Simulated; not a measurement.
Reactions of C$_{3}$H$_{4}$BF, SMILES `BCC#CF`.

Calculated with an electronic-structure code (gas phase, PBE0-D4/def2-TZVP geometries, no zero-point term in ΔE). CCSD(T)/CBS is the MP2 limit (def2-TZVPP, def2-QZVPP) plus CCSD(T) − MP2 in def2-TZVPP, frozen cores. This one scheme is used for every species, atoms too. Functionals use def2-TZVPP. No spin–orbit coupling; open shells (•) take unrestricted orbitals. Spin–orbit coupling would lower the free atoms: a little for B, C, F. Bonds to Br, Ge, Se are less sure, by a few kJ/mol each and by 10 to 20 or more in all where they break to atoms, as the def2 sets lack core-valence functions. Scalar relativity is left out up to krypton. Each species was taken in one conformer, which may not be the lowest. Close contacts that the SMILES don't draw, and that count in the energies: Br···B 2.32 Å in `BCBr`.

```csv
reaction,PBE-D4 (kJ/mol),HF/CBS(def2) (kJ/mol),ωB97M-V (kJ/mol),B2PLYP (kJ/mol),CCSD(T)/CBS(def2) (kJ/mol)
`BCC#CF` + `N=C[SeH]` → `BC/N=C/[SeH]` + `C#CF`,33,38,34,33,32
`BCC#CF` + H₂ → `BCC#C` + H–F,-143,-170,-156,-161,-172
`BCC#CF` → `C=C1BC1F`,-52,1,-30,-25,-27
`BCC#CF` + H₂Se → `FC#C[SeH]` + `BC`,14,25,18,15,19
`BCC#CF` + GeH₄ → `FC#C[CH2][GeH3]` + BH₃,30,25,26,24,20
`BCC#CF` + H₂O → `OCC#CF` + BH₃,104,87,102,99,107
`BCC#CF` → `BC1(F)C=C1`,-28,0,-23,-12,-19
`BCC#CF` → B• + 3 C• + F• + 4 H•,3757,2662,3641,3606,3607
`BCC#CF` + HBr → `BCBr` + `C#CF`,10,36,16,15,12
`BCC#CF` → `C#CB(C)F`,-354,-369,-368,-373,-376
```

Largest T1 diagnostic: 0.014, for `C=C1BC1F`.

Wall times of runs on species here (2 to 11 atoms): PBE-D4/def2-TZVPP single point (20 runs), 0.1 to 2.9 s each on 2 to 4 threads; PBE0-D4/def2-TZVP vibrational analysis (18 runs), 0.15 s to 2.1 min each on 2 threads. They ran on various AMD EPYC, Arm Neoverse and Intel Xeon processors (where recorded). Some hosts were shared, so the times are rough. The program was a development build.
